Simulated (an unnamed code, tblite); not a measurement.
Isomers of TaC8⁺ (singlet), found by a short tight-binding search and relaxed with PBE-D4/def2-SVP in the unnamed code.

In the def2 sets Ta takes a core potential; there is no spin–orbit coupling. The xTB rows come from tblite. LC-ωPBE has ω = 0.4 bohr⁻¹.

Run but left out: HF/def2-SVP, HF/def2-TZVP, MP2/def2-SVP, MP2/def2-TZVP, CCSD/def2-SVP, CCSD(T)/def2-SVP (A: restricted singlet, unstable towards broken spin symmetry); BHLYP-D4/def2-TZVP (A: restricted singlet, unstable in another Hartree–Fock run and untested here).

A further structure is left out (at the level of its geometry, an occupied level 0.14 eV above an empty one); at PBE0-D4/def2-TZVP its energy lies 0.10 eV above the lowest shown. A further structure is left out (at the level of its geometry, an occupied level 0.08 eV above an empty one); at PBE0-D4/def2-TZVP its energy lies 1.40 eV above the lowest shown.

A: The restricted singlet is unstable towards broken spin symmetry in Hartree–Fock (as tested in another run); at PBE-D4/def2-SVP, PBE-D4/def2-TZVP, r2SCAN-D4/def2-TZVP, r2SCANh-D4/def2-TZVP and others this wasn't settled. B: The restricted singlet is unstable towards broken spin symmetry in Hartree–Fock (as tested in another run); at PBE-D4/def2-SVP, PBE-D4/def2-TZVP, r2SCAN-D4/def2-TZVP, r2SCANh-D4/def2-TZVP and others this wasn't settled. C: The restricted singlet is unstable towards broken spin symmetry in Hartree–Fock (as tested in another run); at PBE-D4/def2-SVP, PBE-D4/def2-TZVP, r2SCAN-D4/def2-TZVP, r2SCANh-D4/def2-TZVP and others this wasn't settled.

Other spin states weren't relaxed.

A:

```xyz
9

Ta    0.6580   -0.0631   -2.8518
C    -0.4648    0.7957   -1.5143
C    -0.1206   -0.2686    1.8440
C    -1.1509    0.9836    0.8889
C     1.1643   -1.1840   -0.0111
C     0.7588   -1.0265    1.1877
C     1.2493   -0.9887   -1.3398
C    -1.0494    1.1521   -0.3921
C    -1.0448    0.5994    2.1886
```

B:

Cartesian coordinates in Å:
```
Ta 4.207 -2.646 -2.749
C 2.847 -1.785 -1.860
C 0.920 -0.567 -0.600
C -3.908 2.429 2.550
C -1.962 1.232 1.282
C 1.865 -1.164 -1.218
C -0.997 0.634 0.653
C -2.924 1.827 1.910
C -0.047 0.039 0.032
```

C:

| atom | x (Å) | y (Å) | z (Å) |
| --- | --- | --- | --- |
| Ta1 | -0.976 | -1.243 | 1.918 |
| C2 | 1.487 | 1.026 | -0.456 |
| C3 | 0.889 | 0.663 | 0.708 |
| C4 | -0.654 | 0.349 | 0.930 |
| C5 | 0.836 | 0.642 | -1.514 |
| C6 | 0.635 | -0.063 | 1.847 |
| C7 | -0.180 | 0.082 | -2.179 |
| C8 | -1.198 | -0.889 | 0.001 |
| C9 | -0.839 | -0.565 | -1.253 |

Question: Estimate which lies lowest at each level, and how far above it the others are (kJ/mol).

Answer: 
```json
{"level": "GFN1-xTB", "A": "0.0", "B": "120.8", "C": "110.4"}
{"level": "GFN2-xTB", "A": "275.1", "B": "0.0", "C": "453.1"}
{"level": "PBE-D4/def2-SVP", "A": "0.0", "B": "88.8", "C": "94.6"}
{"level": "PBE-D4/def2-TZVP", "A": "0.0", "B": "89.2", "C": "97.3"}
{"level": "r2SCAN-D4/def2-TZVP", "A": "0.0", "B": "114.2", "C": "105.9"}
{"level": "r2SCANh-D4/def2-TZVP", "A": "0.0", "B": "111.0", "C": "102.7"}
{"level": "PBE0-D4/def2-SVP", "A": "0.0", "B": "91.6", "C": "94.7"}
{"level": "PBE0-D4/def2-TZVP", "A": "0.0", "B": "94.4", "C": "92.7"}
{"level": "LC-ωPBE/def2-TZVP", "A": "0.0", "B": "112.2", "C": "60.4"}
```
Point groups (tolerance 0.1 Å): A Cs, B C∞v, C not assigned. Lower isomers may exist.

Run times (inputs of 9 atoms; wall time, on Arm Neoverse V1): PBE-D4/def2-SVP single point in the unnamed code (3 runs), 1.4 to 2.2 s each on 4 threads; PBE-D4/def2-TZVP single point in the unnamed code (3 runs), 4.3 to 5.5 s each on 4 threads; r2SCAN-D4/def2-TZVP single point in the unnamed code (3 runs), 7 to 9 s each on 4 threads; LC-wPBE/def2-TZVP single point in the unnamed code (3 runs), 8.5 to 13 s each on 4 threads; r2SCANh-D4/def2-TZVP single point in the unnamed code (3 runs), 8.5 to 11 s each on 4 threads. Each time covers all that its run computed. The hosts were shared, so the times are rough. The unnamed code was a development build.
